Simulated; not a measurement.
`C[Si](F)(F)CO`. Charge 0, multiplicity 1.

Z-matrix (Å, degrees):
```
C
Si 1 1.840
H 1 1.092 2 110.8
H 1 1.092 2 110.0 3 -119.6
H 1 1.092 2 110.9 3 120.3
F 2 1.600 1 109.0 3 -173.5
F 2 1.594 1 110.1 3 -56.9
C 2 1.869 1 115.5 3 67.9
O 8 1.427 2 109.8 1 64.6
H 8 1.099 2 111.6 1 -170.7
H 8 1.094 2 110.6 1 -52.7
H 9 0.961 8 108.2 2 62.7
```

Q: What are the harmonic wavenumbers in cm⁻¹ at PBE0-D4/def2-TZVP (finite differences of forces, unscaled)? (Best estimate.)

A: The calculation gave: 72, 117, 140, 192, 219, 293, 309, 340, 380, 644, 702, 773, 793, 828, 902, 943, 1063, 1151, 1286, 1296, 1388, 1443, 1446, 1458, 3015, 3057, 3095, 3144, 3147, 3856.

Q: Is this a minimum?

A: Yes, all 30 modes are real.

Q: Give the ideal-gas thermochemistry at 298.15 K and 1 bar (rigid rotor, harmonic oscillator; point group C1, symmetry number 1).

A: Zero-point energy 224.3 kJ/mol; H(298) − E = 248.6 kJ/mol; entropy 371.1 J/(mol·K), of which translation 167.7, rotation 115.0, vibration 88.4; G(298) − E = 137.9 kJ/mol. Modes under 100 cm⁻¹ are hindered rotations or soft bends, so the harmonic entropy is rough.

Q: And at 400, 500, 600, 800 and 1000 K?

A: 
| T (K) | H − E (kJ/mol) | S (J/mol/K) | G − E (kJ/mol) |
| --- | --- | --- | --- |
| 400 | 262.5 | 411.1 | 98.1 |
| 500 | 278.2 | 446.1 | 55.2 |
| 600 | 295.7 | 477.9 | 8.9 |
| 800 | 334.3 | 533.4 | -92.3 |
| 1000 | 376.8 | 580.7 | -203.9 |

Wall-clock times of runs on this molecule (12 atoms): PBE0-D4/def2-TZVP relaxation, 66 s; PBE0-D4/def2-TZVP vibrational analysis, 2.4 min. They ran on 4 threads of Arm Neoverse N1 (where recorded). Some hosts were shared, so the times are rough. The program was a development build.
